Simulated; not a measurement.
Harmonic frequencies (cm⁻¹) at PBE0-D4/def2-TZVP from the program: 46, 78, 89, 226, 279, 486, 510, 559, 638, 648, 740, 792, 843, 869, 874, 906, 950, 1034, 2163, 2174, 2186, 2228, 2249, 2708.

Each molecule was computed in one conformer, which needn't be the lowest.

(1) Which molecule is it?
A. `COC(F)Br`
B. `O[SiH2][S][GeH3]`
C. `S[SiH2][O][GeH3]`
D. `BC1=C(S)C1`

## Answers

(1) C.

Wall times of runs on species here: PBE0-D4/def2-TZVP vibrational analysis (4 runs), 80 s to 3.9 min each. They ran on 2 to 4 threads of various AMD EPYC, Arm Neoverse and Intel Xeon processors. Shared hosts; development build.
